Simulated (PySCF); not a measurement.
The vertical singlet excitations below were computed for one of the candidates. Method: TDDFT wB97X-D/def2-SVPD, vertical, gas phase, core orbitals frozen in the response in PySCF. Geometries: GFN2-xTB, one conformer each.

```csv
state,ν̃ (cm⁻¹),f,"main configurations (H = HOMO, L = LUMO)"
S1,55900,0.012,"H→L+1 (62%), H→L+2 (31%)"
S2,58220,0.147,"H→L+2 (52%), H→L+1 (25%)"
S3,59250,0.028,"H-1→L (40%), H-1→L+1 (17%)"
S4,59560,0.0094,"H-1→L+2 (48%), H-1→L+1 (26%)"
S5,60160,0.012,"H→L (51%), H→L+4 (21%), H-1→L (10%)"
S6,63890,0.030,"H-2→L (30%), H-1→L+1 (16%), H-1→L+2 (16%)"
S7,64120,0.022,H→L+3 (75%)
S8,64740,0.014,"H-2→L (22%), H-1→L (20%), H-1→L+1 (17%)"
```

Orbital energies (eV): HOMO-3 -11.10, HOMO-2 -10.17, HOMO-1 -9.57, HOMO -8.82, LUMO 2.23, LUMO+1 2.47, LUMO+2 2.55.

Problem. Which candidate is it? All have the formula C5H10OSi.
A. `CO[C@@H]1C=CC[SiH2]1`
B. `CO[SiH]1CC=CC1`
C. `C=C(OC)[C@@H]1C[SiH2]1`

Solution. B. Its S1, at 6.93 eV, is the highest among the candidates; the nearest of the others has S1 at 6.30 eV. S1 is HOMO→LUMO+1 (62%), HOMO→LUMO+2 (31%). Löwdin shares by element: HOMO carbon 83% or more (atoms not listed hold the other 17%); LUMO silicon 25%, carbon 24% or more, hydrogen 8% or more, oxygen 8% (atoms not listed hold the other 35%). At the same level the other candidates give, for their lowest levels:
- `CO[C@@H]1C=CC[SiH2]1`: 6.30 eV (f 0.021); 6.66 eV (f 0.033); 6.88 eV (f 0.005); 7.26 eV (f 0.143); 7.41 eV (f 0.015); T1 4.58 eV; HOMO -8.70, LUMO 2.09 eV
- `C=C(OC)[C@@H]1C[SiH2]1`: 5.82 eV (f 0.291); 6.34 eV (f 0.061); 6.60 eV (f 0.113); 6.71 eV (f 0.099); 6.76 eV (f 0.002); T1 4.33 eV; HOMO -7.93, LUMO 1.75 eV
Triplets come from the Tamm–Dancoff approximation.

Timing: 3 timed runs behind this (TDDFT wB97X-D/def2-SVPD; inputs of 17 atoms) took 59 s to 1.9 min of wall time each, on one thread of various Arm Neoverse processors. The hosts were shared with other jobs.
